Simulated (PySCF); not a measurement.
Species: C2H8BPSi.
Z-matrix (Å and degrees, PBE0-D3(BJ)/def2-SVP geometry), rows numbered from 1:
```
C 
C   1  1.3442
B   2  1.5481  1  124.27
P   3  1.8864  2  125.39  1   -16.58
Si  4  2.2467  3  100.40  2  -136.65
H   1  1.0952  2  122.31  3  -175.44
H   1  1.0961  2  121.56  3     3.17
H   2  1.0980  1  117.15  3   175.32
H   3  1.2116  2  119.71  1   157.15
H   4  1.4238  3  104.19  2   -32.42
H   5  1.4922  4  106.61  3   -70.52
H   5  1.4948  4  114.38  3    50.17
H   5  1.4935  4  108.39  3   171.38
```

Method used: PySCF 2.14.0, PBE0-D3(BJ)/def2-SVP geometry optimisation, gas phase.

Take the most abundant isotopes and a rigid rotor. The values belong to one conformer with, in the numbering `[CH2:1]=[CH:2][BH:3][PH:4][SiH3:5]`, C1–C2–B3–P4 -17°, C2–B3–P4–Si5 -137°.

(1) What are A, B and C (MHz)?

(2) Classify the top.

(3) What does the inertial defect say?

(4) Give the other two planar moments, Paa and Pbb, and the rms extents of the mass along the axes.

(5) Where do the levels up to J = 4 lie, in MHz?

(6) Which lines would a microwave search look for?

(7) Estimate the classical rotational partition function at 10 K, 100 K and 298.15 K.

## Answers

(1) Ia = 62.41, Ib = 390.98, Ic = 421.93 u·Å²; 505379 MHz·u·Å²/I gives A = 8098, B = 1293, C = 1198 MHz.

(2) A near-prolate asymmetric top; Ray's κ = -0.973.

(3) Not planar: Δ = Ic − Ia − Ib = -31.46 u·Å². For a rigid frame Δ = −2 Σ m c², so Σ m c² = 15.73 u·Å² lies off the ab plane: 6.48 from hydrogen and 9.25 from heavier atoms. The atom farthest from that plane is 1.34 Å away.

(4) Paa = Σ m a² = (Ib + Ic − Ia)/2 = 375.25 and Pbb = Σ m b² = (Ia + Ic − Ib)/2 = 46.68 u·Å². With the mass M = 102.02 u, the rms extents √(P/M) along a, b and c are 1.92, 0.68, 0.39 Å.

(5) Above 0(0,0):
J = 1: 1(0,1) 2490, 1(1,1) 9296, 1(1,0) 9390
J = 2: 2(0,2) 7470, 2(1,2) 14181, 2(1,1) 14466, 2(2,1) 34881, 2(2,0) 34882
J = 3: 3(0,3) 14937, 3(1,3) 21510, 3(1,2) 22079, 3(2,2) 42352, 3(2,1) 42357, 3(3,1) 76616, 3(3,0) 76616
J = 4: 4(0,4) 24889, 4(1,4) 31280, 4(1,3) 32228, 4(2,3) 52313, 4(2,2) 52328, 4(3,2) 86579, 4(3,1) 86579, 4(4,1) 134545, 4(4,0) 134545
Those of J = 1 are B + C, A + C and A + B.

(6) The dipole components are |μa| = 0.91 D, |μb| = 0.04 D, |μc| = 1.00 D. The squared components, which scale the intensities, stand as 0.83 : 0.00 : 1.00 (a : b : c). Some lines, for components of 0.1 D or more:

```
type  branch         J(Ka,Kc)    MHz  lower level (cm⁻¹)
   a       Q  4(1,3) ← 4(1,4)    948               1.043
   a       R  2(1,2) ← 1(1,1)   4886               0.310
   a       R  3(2,1) ← 2(2,0)   7475               1.164
   c       R  1(1,0) ← 0(0,0)   9390               0.000
   a       R  4(2,3) ← 3(2,2)   9961               1.413
   a       R  4(2,2) ← 3(2,1)   9971               1.413
   c       R  2(1,1) ← 1(0,1)  11976               0.083
   c       Q  3(2,2) ← 3(1,2)  20274               0.736
   c       R  4(2,2) ← 3(1,2)  30249               0.736
   c       R  3(3,0) ← 2(2,0)  41733               1.164
   c       R  3(3,1) ← 2(2,1)  41734               1.164
   c       R  4(3,1) ← 3(2,1)  44222               1.413
   c       R  4(4,1) ← 3(3,1)  57929               2.556
```

(7) Point group C1, symmetry number σ = 1; q = (√π/σ)·√((kT/h)³/(ABC)), k/h = 20836.6 MHz/K: 1510 at 10 K, 47600 at 100 K, 245000 at 298.15 K.

No frequency check. No vibrational averaging or centrifugal distortion is included, and the geometry carries the error of its method. A rigid rotor knows nothing of internal rotation, which can split or shift real lines. Quadrupole hyperfine structure (11B) is left out.

Run time: the PBE0-D3(BJ)/def2-SVP geometry optimisation behind this (13 atoms in its input) took 28 s of wall time on one thread of Arm Neoverse V2, with a peak memory of 0.51 GiB. The host was shared, so the time is rough.
